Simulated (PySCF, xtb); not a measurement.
In(H)(vinyl)(OH) (C₂H₅InO), SMILES [OH][InH][CH]=C. One conformer was computed; it need not be the lowest.

Harmonic wavenumbers (cm⁻¹) from xtb with GFN2-xTB at its own minimum, in rising order: 72, 96, 204, 236, 312, 363, 403, 434, 469, 576, 906, 945, 1000, 1172, 1384, 1503, 1645, 2986, 3019, 3038, 3659.

What does PBE0-D3(BJ)/def2-SVP (PySCF) give at its own minimum? (Estimate from the structure and the level; the computed values follow.)

54, 106, 261, 294, 386, 466, 490, 508, 599, 765, 985, 991, 1047, 1245, 1411, 1664, 1841, 3122, 3167, 3212, 3903. Paired by order, the mean absolute difference is 102 cm⁻¹ and the zero-point energies are 34.9 and 37.9 kcal/mol.
